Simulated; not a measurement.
Spin states of [C4H9O2Si]+, started from a rough xTB geometry. Each multiplicity (1, 3) was relaxed separately from this start (or a copy with other small noise):

```xyz
16

C     -2.8055    -0.6720     0.0193
C     -1.5747    -1.1024     0.1911
Si    -0.0251    -0.1007     0.0307
O      1.4758    -0.5414     0.1327
C      2.2935    -1.6858     0.2528
O     -0.2959     1.4470    -0.1657
C      0.2247     2.7225    -0.3846
H     -3.0725     0.3288    -0.1534
H     -3.6410    -1.3553     0.1315
H     -1.3974    -2.2036     0.4682
H      2.0557    -2.2588     1.1314
H      3.3404    -1.3215     0.3448
H      2.1715    -2.3244    -0.6190
H      1.1181     2.9093     0.2715
H      0.6308     2.7649    -1.4129
H     -0.4984     3.3934    -0.2384
```

Charge 1. Energies are electronic, without zero-point terms. Only these multiplicities were tried. The multiplicity alone is fixed; the spatial state is the one that the search reached.

Problem. Which multiplicity is lowest with PBE0/def2-SVP (unrestricted), and by how much?

Solution. Singlet < triplet. The singlet lies lowest; the triplet follows 57.1 kcal/mol above it.

```
state    ΔE (kcal/mol)  <S²>  point group     bonding  Hessian
-------  -------------  ----  -----------  ----------  -------
singlet            0.0  0.00           Cs  same bonds  minimum
triplet           57.1  2.00           Cs  same bonds  minimum
```

- singlet: Bond lengths (Å): C1–C2 1.345, C1–H8 1.095, C1–H9 1.095, C2–Si3 1.801, C2–H10 1.096, Si3–O4 1.583, Si3–O6 1.583, O4–C5 1.428 (the first ones only); angles (°): C2–C1–H8 122.5, C2–C1–H9 120.7, H8–C1–H9 116.7, C1–C2–Si3 120.5, C1–C2–H10 120.8, Si3–C2–H10 118.7, C2–Si3–O4 125.5, C2–Si3–O6 117.3 (the first ones only).
- triplet: Distances (Å): C1–C2 1.439, C1–H8 1.097, C1–H9 1.097, C2–Si3 1.807, C2–H10 1.104, Si3–O4 1.584, Si3–O6 1.582, O4–C5 1.427 (the first ones only); angles (°): C2–C1–H8 121.0, C2–C1–H9 121.1, H8–C1–H9 117.8, C1–C2–Si3 123.5, C1–C2–H10 120.4, Si3–C2–H10 116.1, C2–Si3–O4 125.1, C2–Si3–O6 117.2 (the first ones only).
